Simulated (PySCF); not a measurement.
# Radial density of No²⁺ (nobelium, charge +2)

UHF, [Rn] 5f13 7s1, high-spin 3F determinant (an excited configuration). All numbers are calculated (PySCF 2.14, the spin-free X2C one-electron Hamiltonian (Gaussian nucleus), in cc-pVDZ-X2C (9s8p6d4f1g, 100 functions)).

```
r (bohr)  4πr²ρ (e/bohr)  4πr²(ρα − ρβ)
  0.0111           139.1        -0.0002
  0.0187           143.2         0.0013
  0.0314           203.9         0.0055
  0.0529           172.7         0.0027
  0.0889           193.5         0.0621
   0.150           147.4         0.2702
   0.252           153.1         0.2509
   0.423           61.51         0.1548
   0.712           48.42         1.2095
    1.20           18.85         0.6836
    2.01           3.759         0.2440
    3.39          0.4513         0.3751
    5.70         0.03881         0.0387
    9.58       0.0002813         0.0003
```

Densities and radii are taken from the X2C orbitals without a picture-change correction, which distorts them close to the nucleus.

Spin-orbit coupling, absent here, splits the open shell strongly.
